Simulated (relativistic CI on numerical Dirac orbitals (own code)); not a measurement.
## Energy levels of Db II

Computed by Dirac-Coulomb-Breit CI, separate exchange-only KLI orbitals for each configuration, model QED, valence Slater integrals scaled by 0.85, P86 correlation energy added to each configuration (own radial code, finite nucleus).

Configuration list (outside the closed core [Rn] 5f14): 6d2.7s2, 6d3.7s, 6d4, 6d2.7s.7p, 6d.7s2.7p, 6d3.7p, 6d2.7s.7d, 6d.7s2.6f, 6d2.7s.7f, 6d.7s2.8s, 6d.7s2.8p, 6d3.7d, 6d2.7s.8s, 7s2.7p2, 7s.7p3, 7s.7p2.7d, 7s.7p2.7f, 6d2.7p2, 6d.7p3, 6d.6f.7p2, 6d.7s.7p2, 6d.7p2.7d, 7s.6f.7p2, 6d.7p2.7f. Double excitations out of closed p, d and f shells are left out; levels of such configurations are missing from the list, as are those of other unlisted configurations, and high levels can miss mixing partners. These lack a partner that the ground configuration has and come out too high: 6d.7s2.8s, 6d.7s2.8p.

The lowest level is 6d2.7s2 3F_2, with 75 % of that term; Hund's rules for 6d2.7s2 give 3F with J = 2, in agreement.

| No. | Configuration | Term | J | E (cm⁻¹) | % | Next component (%) | Landé g | jj configuration (%) |
| --- | --- | --- | --- | --- | --- | --- | --- | --- |
| 1 | 6d2.7s2 | 3F | 2 | 0.0 | 75 | 14 1D | 0.739 | 6d3/2^2 (88) |
| 2 | 6d2.7s2 | 3P | 0 | 5135.4 | 68 | 19 6d3.7s 3P |  | 6d3/2^2 (63) |
| 3 | 6d2.7s2 | 3F | 3 | 6341.3 | 91 | 4 6d3.7s 3F | 1.084 | 6d3/2 6d5/2 (91) |
| 4 | 6d2.7s2 | 3P | 2 | 7704.3 | 40 | 19 1D | 1.268 | 6d3/2 6d5/2 (69) |
| 5 | 6d2.7s2 | 3P | 1 | 7846.2 | 65 | 24 6d3.7s 3P | 1.464 | 6d3/2 6d5/2 (65) |
| 6 | 6d3.7s | 5F | 1 | 10292.7 | 87 | 8 3D | 0.098 | 6d3/2^3 7s (54) |
| 7 | 6d2.7s2 | 3F | 4 | 10829.4 | 69 | 20 1G | 1.193 | 6d3/2 6d5/2 (59) |
| 8 | 6d3.7s | 5F | 2 | 11980.7 | 90 | 6 3D | 1.013 | 6d3/2^2 6d5/2 7s (59) |
| 9 | 6d3.7s | 5F | 3 | 14402.6 | 94 | 3 3D | 1.247 | 6d3/2^2 6d5/2 7s (75) |
| 10 | 6d2.7s2 | 1D | 2 | 15639.9 | 45 | 19 3P | 1.176 | 6d5/2^2 (66) |
| 11 | 6d3.7s | 5F | 4 | 16642.7 | 48 | 29 6d2.7s2 1G | 1.197 | 6d3/2^2 6d5/2 7s (38) |
| 12 | 6d3.7s | 5F | 4 | 17585.9 | 44 | 32 6d2.7s2 1G | 1.189 | 6d3/2 6d5/2^2 7s (39) |
| 13 | 6d.7s2.7p | 3F° | 2 | 18086.2 | 40 | 20 6d2.7s.7p 3F° | 0.722 | 6d3/2 7p1/2 (55) |
| 14 | 6d3.7s | 5F | 5 | 19425.9 | 81 | 16 3G | 1.360 | 6d3/2 6d5/2^2 7s (47) |
| 15 | 6d3.7s | 5P | 1 | 21469.1 | 90 | 5 6d2.7s2 3P | 2.391 | 6d3/2^2 6d5/2 7s (62) |
| 16 | 6d3.7s | 5P | 2 | 22077.6 | 72 | 13 6d2.7s2 3P | 1.687 | 6d3/2^2 6d5/2 7s (35) |
| 17 | 6d3.7s | 5P | 3 | 24447.9 | 85 | 7 3D | 1.589 | 6d3/2 6d5/2^2 7s (53) |
| 18 | 6d3.7s | 3G | 3 | 25436.6 | 75 | 11 3F | 0.860 | 6d3/2^2 6d5/2 7s (69) |
| 19 | 6d3.7s | 3G | 4 | 26033.2 | 54 | 32 3H | 0.991 | 6d3/2^2 6d5/2 7s (68) |
| 20 | 6d3.7s | 3F | 2 | 26445.1 | 54 | 13 3D | 0.911 | 6d3/2^2 6d5/2 7s (44) |
| 21 | 6d.7s2.7p | 3D° | 1 | 26551.6 | 45 | 20 6d2.7s.7p 3D° | 0.594 | 6d3/2 7p1/2 (57) |
| 22 | 6d3.7s | 3P | 0 | 26662.6 | 50 | 19 6d2.7s2 1S |  | 6d3/2^2 6d5/2 7s (50) |
| 23 | 6d3.7s | 3D | 1 | 26809.7 | 49 | 16 3P | 0.834 | 6d3/2^2 6d5/2 7s (33) |
| 24 | 6d2.7s.7p | 5G° | 2 | 27119.0 | 52 | 16 6d.7s2.7p 1D° | 0.688 | 6d3/2^2 7s 7p1/2 (53) |
| 25 | 6d2.7s.7p | 5G° | 3 | 27471.1 | 34 | 25 3F° | 1.045 | 6d3/2^2 7s 7p1/2 (47) |
| 26 | 6d3.7s | 3H | 5 | 27996.2 | 45 | 33 3G | 1.140 | 6d3/2^2 6d5/2 7s (53) |
| 27 | 6d.7s2.7p | 3D° | 2 | 30091.7 | 23 | 19 3P° | 1.129 | 6d5/2 7p1/2 (51) |
| 28 | 6d3.7s | 3H | 4 | 30505.4 | 51 | 25 3G | 0.923 | 6d3/2 6d5/2^2 7s (42) |
| 29 | 6d3.7s | 3D | 2 | 30780.6 | 52 | 22 3F | 1.096 | 6d3/2 6d5/2^2 7s (61) |
| 30 | 6d3.7s | 3D | 3 | 31064.2 | 38 | 37 3F | 1.173 | 6d3/2 6d5/2^2 7s (65) |

Energies count from the lowest computed level; ° marks odd parity. Filled j subshells are mostly left out of the jj labels.

The mean weight of the leading LS term, summed over parents, in these 30 levels is 60 %, and that of the leading jj configuration (from the same eigenvectors) 57 %.

Correlation outside the listed configurations is missing or only estimated: errors of thousands of cm⁻¹ between configurations and terms are usual at this charge. Rates and lifetimes follow the computed energies and can be off by large factors. The fine structure of a lone outer electron comes out too small, for d and f at times inverted, and misplaced configurations move strength between like terms.

LS names give the leading component of a level, which can be under half, so a name can repeat, a term be missing and a line seem to break the LS rules.

Time and hardware: the run behind this took 7.7 s of wall time on one thread of Intel Xeon Platinum 8259CL (Skylake/Cascade Lake). The host was shared with other jobs, which can slow a run.
